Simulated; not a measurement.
Basis-set extrapolation for C$_{3}$H$_{4}$BClO$_{3}$, SMILES `O[B-]1(Cl)OC=CC=[O+]1` (PBE0-D4/def2-TZVP geometry, frozen core). Multiplicity 1, RHF reference.

```json
{"": "HF", "def2-TZVPP": "-825.006221", "def2-QZVPP": "-825.034872"}
{"": "MP2 correlation", "def2-TZVPP": "-1.451309", "def2-QZVPP": "-1.564755"}
{"": "CCSD(T) correlation", "def2-TZVPP": "-1.548462", "def2-QZVPP": "not run"}
```

Energies in hartree. Use E(X) = E(∞) + A·exp(−7.88·√X) for Hartree–Fock and E(X) = E(∞) + B·X^(−2.97) for correlation, with X = 3 and 4, and add CCSD(T) minus MP2 of the smaller set to the MP2 limit.

What is the CCSD(T) energy at the basis-set limit?

HF limit: -825.034872 + (-0.028651) × 0.13774 = -825.03882. MP2 limit: -1.564755 + (-0.113446) × 0.74074 = -1.64879. Higher-order term: -1.548462 − (-1.451309) = -0.09715. Total: -826.78476 hartree, 6.26 eV below CCSD(T)/def2-TZVPP.

Wall times of runs on this molecule (12 atoms): PBE0-D4/def2-TZVPP single point, 2.7 s; CCSD(T)/def2-TZVPP single point, 5.4 min. They ran on 8 threads of AMD EPYC 7B13. The hosts were shared with other jobs. The program was a development build.
